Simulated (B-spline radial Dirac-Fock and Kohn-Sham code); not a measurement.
Rf: scattering cross sections and density moments

System: the free rutherfordium atom in the configuration [Rn] 5f14 6d3 7s1 (not the ground configuration).

These are calculated numbers from a radial atomic solver; the model is Dirac-Fock densities.

```
Sum of ⟨r⟩                          : 59.67 bohr
Sum of ⟨r²⟩                         : 89.30 bohr²
Sum of ⟨1/r⟩                        : 996.04 per bohr
Langevin diamagnetic susceptibility : -70.7 × 10⁻⁶ cm³/mol
Lamb shielding (α²/3)Σ⟨1/r⟩         : 17680 ppm
```

Coherent scattering is the Thomson cross section weighted by f₀², without anomalous dispersion; incoherent scattering is Klein-Nishina weighted by S. The Lamb formula is the non-relativistic shielding expression. Electron correlation is left out.

| hν (keV) | coherent (b) | incoherent (b) | incoherent per electron (b) |
| --- | --- | --- | --- |
| 1 | 6934 | 1.534 | 0.0147 |
| 2 | 6384 | 3.949 | 0.0380 |
| 5 | 4663 | 10.32 | 0.0992 |
| 20 | 1434 | 28.30 | 0.272 |
| 50 | 417.0 | 39.24 | 0.377 |
| 100 | 139.1 | 41.75 | 0.401 |
| 200 | 42.62 | 38.33 | 0.369 |
| 500 | 8.098 | 29.06 | 0.279 |

Incoherent scattering overtakes coherent scattering between 200 and 500 keV.
